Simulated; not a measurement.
The numbers below are computed, except where a source is named.
Cm XXXII, 65 electrons, occupied as [Kr] 4d10 4f14 5s2 5p3 (the NIST ground configuration). Level of theory: scalar-relativistic Kohn-Sham, PBEsol, spin-polarised, spherical densities, finite nucleus; open shells are filled with parallel spins first (spin-orbit coupling, left out, can overturn this in heavy ions); Fermi nuclear charge, rms radius 5.8153 fm (a radial shooting solver on a logarithmic mesh with Libxc functionals).

Normalised radial functions P(r) = r R(r), r in bohr:

```
   r/bohr * 4f down, o 5s up, + 5p down (the largest magnitude, 1.87, reaches the edge; | marks zero, & curves that meet)
0.0005925                             & o
0.0007715                             & o
 0.001005                             &  o
 0.001308                             &  o
 0.001703                             &   o
 0.002218                             &   o
 0.002888                             *+   o
 0.003761                             *+   o
 0.004897                             *+   o
 0.006326                             * +  o
 0.008237                             *  +o
  0.01073                             * o +
  0.01397                             &    +
  0.01819                          o  *     +
  0.02368                        o    *      +
  0.03083                      o      *      +
  0.04015                      o      |*   +
  0.05228                          o  |+*
  0.06753                         +   |  o*
  0.08794                    +        |      * o
   0.1145                    +        |        o  *
   0.1491                          +  |o                *
   0.1942                   o         |       +               *
   0.2528               o             |             +            *
   0.3292                          o  |      +                 *
   0.4286                    +        |              o  *
   0.5582       +                     |         *             o
    0.721         +                   |   *             o
   0.9388                   +         |*     o
    1.222                          +  *o
    1.592                             &
    2.073                             &
```

4f down: eigenvalue -1327.4 eV, 0 radial nodes, <r> = 0.317 bohr, 90 % of the charge inside 0.484 bohr. 5s up: eigenvalue -1169.9 eV, 4 radial nodes at r = 0.0142, 0.0592, 0.153, 0.344 bohr, <r> = 0.572 bohr, 90 % of the charge inside 0.797 bohr. 5p down (empty): eigenvalue -1015.2 eV, 3 radial nodes at r = 0.0563, 0.160, 0.372 bohr, <r> = 0.622 bohr, 90 % of the charge inside 0.870 bohr.

Cost: the calculation behind this took 0.28 s of wall time on one thread (processor not recorded).
